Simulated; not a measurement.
Consider the formal exchange of groups at the Sn–Si bond: `S=C[SiH2][SnH3]` + `[CH3][AlH2]` → `[CH3][AlH][SnH3]` + `[SiH3]C=S`.

Computed with an electronic-structure code on PBE0-D4/def2-TZVP structures; ΔE is electronic, products minus reactants. CCSD(T)/CBS is the MP2 limit (def2-TZVPP, def2-QZVPP) plus CCSD(T) − MP2 in def2-TZVPP, frozen cores. This one scheme is used for every species. Functionals use def2-TZVPP. B3LYP here is the variant with VWN-RPA as its local correlation; programs differ in this. Elements past krypton have def2 core potentials. For Sn outer-core shells are correlated without core-valence functions, which leaves a few kJ/mol of doubt a bond. One conformer a species, not always the lowest.

`S=C[SiH2][SnH3]`:

Cartesian coordinates in Å:
```
S -1.994 0.889 2.154
C -1.115 1.293 0.864
Si 0.618 0.653 0.545
Sn 0.390 -1.339 -1.066
H -1.564 1.937 0.100
H 1.238 0.232 1.823
H 1.433 1.714 -0.109
H -0.415 -0.847 -2.490
H -0.516 -2.581 -0.327
H 1.926 -1.949 -1.494
```

`[CH3][AlH2]`:

Z-matrix (Å, degrees):
```
C
Al 1 1.950
H 1 1.093 2 112.5
H 1 1.093 2 112.6 3 123.1
H 1 1.097 2 109.5 3 -118.4
H 2 1.590 1 120.6 3 29.8
H 2 1.590 1 120.6 3 -151.5
```

`[CH3][AlH][SnH3]`:

Cartesian coordinates in Å:
```
C 1.508 -1.265 0.485
Al 0.202 -0.514 -0.754
Sn -1.476 1.426 -0.039
H 1.329 -2.338 0.616
H 1.496 -0.797 1.471
H 2.519 -1.171 0.075
H 0.124 -1.073 -2.243
H -1.306 2.830 -1.006
H -1.278 1.942 1.583
H -3.118 0.960 -0.189
```

`[SiH3]C=S`:

Z-matrix (Å, degrees):
```
Si
C 1 1.881
H 1 1.488 2 108.6
H 1 1.480 2 109.6 3 121.3
H 1 1.488 2 108.6 3 -117.3
S 2 1.611 1 123.9 3 -121.3
H 2 1.095 1 117.6 3 58.7
```

(1) Is it downhill or uphill in electronic energy at CCSD(T)/CBS, and by how much? (Estimate.)

(2) What do these levels give: PBE-D4, ωB97X-V, B2PLYP, PBE0, B3LYP, HF/def2-TZVPP, MP2/def2-TZVPP, CCSD(T)/def2-TZVPP, MP2/def2-QZVPP, HF/CBS(def2), MP2/CBS(def2), CCSD/CBS(def2)? (An estimate is asked.)

Largest T1 diagnostic among the species: 0.015.

Results:

(1) Computed: Downhill: ΔE = -16.3 kJ/mol.

(2) The calculation gave: PBE-D4 -11.8, ωB97X-V -14.6, B2PLYP -16.9, PBE0 -16.6, B3LYP -18.0, HF/def2-TZVPP -22.6, MP2/def2-TZVPP -14.3, CCSD(T)/def2-TZVPP -17.1, MP2/def2-QZVPP -13.7, HF/CBS(def2) -22.1, MP2/CBS(def2) -13.5, CCSD/CBS(def2) -17.9 kJ/mol.

The D4 term adds +5.4 kJ/mol with B3LYP and +3.0 kJ/mol with PBE0; it sums over pairs of atoms, weighted by their polarisabilities, and B3LYP, whose exchange is more repulsive, gets the larger term. In def2-TZVPP, CCSD(T) changes the Hartree–Fock value by +5.5 kJ/mol (the triples alone add +1.6 kJ/mol) and MP2 changes it by +8.3 kJ/mol.

Wall times of runs on species here (7 to 10 atoms): PBE-D4/def2-TZVPP single point (4 runs), 1.3 to 3.3 s each on 2 to 4 threads; PBE0-D4/def2-TZVPP single point (4 runs), 1.2 to 3.9 s each on 2 to 4 threads; MP2/def2-QZVPP single point (3 runs), 13 to 27 s each on 2 to 4 threads; PBE0-D4/def2-TZVP relaxation (4 runs), 4.3 to 70 s each on 2 to 4 threads; CCSD(T)/def2-TZVPP single point (4 runs), 6 s to 3.5 min each on 2 to 4 threads; CCSD(T)/def2-QZVPP single point, 6.2 min on 2 threads. They ran on Arm Neoverse V1 or Arm Neoverse V2 (where recorded). Some hosts were shared, and the program was a development build.
